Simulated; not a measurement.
Results of a calculation; reference values are marked as such.
Sc4+, 17 electrons, occupied as [Ne] 3s1 3p6 (not the ground configuration). Level of theory: Dirac Kohn-Sham, PBE, spin-unpolarised, spherical densities, point nucleus (a radial shooting solver on a logarithmic mesh with Libxc functionals).

Radial electron density D(r) = 4 pi r^2 rho(r):

```
   r/bohr * D(r) (the largest magnitude, 26.1, reaches the edge; | marks zero)
 0.005477 |   *
 0.006176 |    *
 0.006963 |     *
 0.007851 |       *
 0.008852 |        *
 0.009901 |          *
  0.01116 |            *
  0.01259 |               *
  0.01419 |                  *
    0.016 |                     *
  0.01804 |                         *
  0.02034 |                             *
  0.02293 |                                 *
  0.02565 |                                    *
  0.02892 |                                        *
  0.03261 |                                            *
  0.03677 |                                               *
  0.04146 |                                                  *
  0.04674 |                                                   *
   0.0527 |                                                   *
  0.05942 |                                                  *
  0.06646 |                                                *
  0.07494 |                                              *
  0.08449 |                                          *
  0.09526 |                                        *
   0.1074 |                                      *
   0.1211 |                                      *
   0.1365 |                                        *
    0.154 |                                           *
   0.1722 |                                               *
   0.1942 |                                                   *
   0.2189 |                                                     *
   0.2468 |                                                      *
   0.2783 |                                                    *
   0.3138 |                                              *
   0.3538 |                                      *
   0.3989 |                              *
   0.4461 |                       *
    0.503 |                 *
   0.5672 |             *
   0.6395 |             *
    0.721 |              *
   0.8129 |               *
   0.9166 |                *
    1.033 |               *
    1.156 |             *
    1.303 |         *
    1.469 |      *
    1.657 |   *
    1.868 | *
    2.106 |*
    2.375 *
    2.677 *
    2.995 *
    3.377 *
    3.807 *
```

D(r) has 3 maxima, at r = 0.0506, 0.239, 0.909 bohr, and minima at 0.115, 0.624 bohr, inside which lie 2.15, 10.41 electrons.

Timing: the calculation behind this needed 0.1 s (wall time) on one thread (processor not recorded).
